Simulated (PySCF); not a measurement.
**CH7F2GeNSi**

CH7F2GeNSi is a small molecule, neutral, singlet. The structure, one conformer, was relaxed in the gas phase by PBE0-D3(BJ)/def2-SVP. No frequency run checks that it is a minimum.

SMILES: [CH3][Ge]([F])([F])[NH][SiH3]

| atom | x (Å) | y (Å) | z (Å) |
| --- | --- | --- | --- |
| Ge1 | -0.888 | 0.870 | 0.064 |
| N2 | 0.900 | 0.859 | 0.274 |
| Si3 | 2.038 | -0.422 | -0.039 |
| C4 | -1.757 | -0.828 | -0.111 |
| F5 | -1.300 | 1.876 | -1.288 |
| F6 | -1.536 | 1.777 | 1.392 |
| H7 | 1.277 | 1.760 | 0.559 |
| H8 | 2.847 | -0.750 | 1.175 |
| H9 | 2.986 | -0.084 | -1.144 |
| H10 | 1.238 | -1.620 | -0.433 |
| H11 | -2.839 | -0.659 | -0.200 |
| H12 | -1.557 | -1.451 | 0.771 |
| H13 | -1.399 | -1.346 | -1.011 |

Shieldings: GIAO PBE0/pcSseg-1. Shifts are against computed references at the same level: C TMS (σ 184.4 ppm), H TMS (σ 31.27 ppm), Si TMS (σ 352.0 ppm). Core levels by delta-SCF with SCAN, pcX-2 on the ionised atom and pcseg-1 elsewhere, spin-free X2C (2p3/2 is the spin-free 2p value less a third of a first-order spin-orbit splitting); from the vacuum level, for chosen atoms.

Problem. Give the shieldings and core levels atom by atom.

Solution. 
```
      atoms          bonded to  σ (ppm)  δ (ppm)  core level (eV)
        Ge1    1 C + 2 F + 1 N   1276.1        -                -
         N2  1 Ge + 1 Si + 1 H    238.9        -        1s 404.71
        Si3          1 N + 3 H    405.4    -53.4     2p3/2 107.47
         C4         1 Ge + 3 H    188.0     -3.6        1s 291.30
         F5               1 Ge    318.2        -        1s 691.29
         F6               1 Ge    331.0        -        1s 691.41
         H7                1 N    30.81     0.46                -
  H8 H9 H10               1 Si    26.55     4.72                -
H11 H12 H13                1 C    30.50     0.77                -
```

Values are those of this one static structure, with the three H of a rotating XH3 group averaged; atoms that internal rotation interchanges would show their mean in an NMR spectrum.

Problem. By CAM-B3LYP/def2-SVPD (TDDFT singlets, Tamm-Dancoff triplets, ionisation by delta-SCF), where does absorption start, and what does vertical ionisation take?

Solution. The lowest singlet lies at 6.60 eV (f 0.012), the strongest of the first 6 at 7.77 eV (f 0.036), the lowest triplet at 6.17 eV; vertical ionisation takes 10.27 eV.

Shieldings and excitations lack spin-orbit coupling, which matters at and next to atoms heavier than Zn.

Cost: 3 timed runs behind this (inputs of 13 atoms) needed 30 to 80 s of wall time each, on one thread of Arm Neoverse V1. Among them: PBE0/pcSseg-1 NMR shielding, 30 s; TDDFT CAM-B3LYP/def2-SVPD, 80 s. Each time covers all that its run computed. The hosts were shared, so the times are rough.
